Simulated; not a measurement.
Species: K V. Configuration: [He] 2s2 2p5 3s2 3p4 (not the ground configuration). All-electron calculation, Dirac Kohn-Sham, PBE, spin-unpolarised, spherical densities, finite nucleus; open shells are shared between the two j in proportion to 2j + 1; Fermi nuclear charge, rms radius 3.4349 fm. Program: a radial shooting solver on a logarithmic mesh with Libxc functionals.

Unscreened Slater integrals over Kohn-Sham orbitals (hartree). Large and small components are both included. Empty in this configuration: 3d3/2.

\begin{tabular}{lr}
integral & value \\ \hline
F0(3p3/2,3p3/2) & 0.76123 \\
F2(3p3/2,3p3/2) & 0.38712 \\
F0(3p3/2,3p1/2) & 0.76291 \\
G2(3p3/2,3p1/2) & 0.38781 \\
F0(3p3/2,3s1/2) & 0.77881 \\
G1(3p3/2,3s1/2) & 0.52100 \\
F0(3p3/2,2p3/2) & 1.0259 \\
F2(3p3/2,2p3/2) & 0.20720 \\
G0(3p3/2,2p3/2) & 0.082676 \\
G2(3p3/2,2p3/2) & 0.085771 \\
F0(3p3/2,3d3/2) & 0.73296 \\
F2(3p3/2,3d3/2) & 0.36139 \\
G1(3p3/2,3d3/2) & 0.44430 \\
G3(3p3/2,3d3/2) & 0.27560 \\
F0(3p1/2,3p1/2) & 0.76460 \\
F0(3p1/2,3s1/2) & 0.78059 \\
G1(3p1/2,3s1/2) & 0.52208 \\
F0(3p1/2,2p3/2) & 1.0300 \\
G2(3p1/2,2p3/2) & 0.085768 \\
F0(3p1/2,3d3/2) & 0.73453 \\
G1(3p1/2,3d3/2) & 0.44581 \\
F0(3s1/2,3s1/2) & 0.79813 \\
F0(3s1/2,2p3/2) & 1.0550 \\
G1(3s1/2,2p3/2) & 0.088937 \\
F0(3s1/2,3d3/2) & 0.74997 \\
G2(3s1/2,3d3/2) & 0.34580 \\
F0(2p3/2,2p3/2) & 2.6818 \\
F2(2p3/2,2p3/2) & 1.2577 \\
F0(2p3/2,3d3/2) & 0.95292 \\
F2(2p3/2,3d3/2) & 0.18774 \\
G1(2p3/2,3d3/2) & 0.13697 \\
G3(2p3/2,3d3/2) & 0.077624 \\
F0(3d3/2,3d3/2) & 0.71152 \\
F2(3d3/2,3d3/2) & 0.34883 \\
\end{tabular}

Cost: the run behind this took 0.07 s (wall time) on one thread (processor not recorded).
